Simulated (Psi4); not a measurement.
iodoethane (C2H5I), singlet, at a GFN2-xTB geometry (core potentials on I).

Here is a job for Psi4.
```
memory 2 GB

molecule {
0 1
  C    -2.41282299   -0.33439221   -0.19734937
  C    -1.09297230   -1.03502268   -0.42130964
  I     0.58937418    0.22523880    0.10213485
  H    -2.53635536   -0.05580000    0.84720779
  H    -3.22617604   -1.00502504   -0.47345954
  H    -2.48722794    0.56497300   -0.80528000
  H    -1.00085071   -1.92477394    0.19601841
  H    -0.95144947   -1.30054098   -1.46567976
}

set basis def2-svp

energy('b3lyp')
print_variables()
```

What does this run give for the number of basis functions, dipole moment, total energy?


- number of basis functions: 79
- dipole moment: 1.87 D
- total energy: -10257.6255 eV
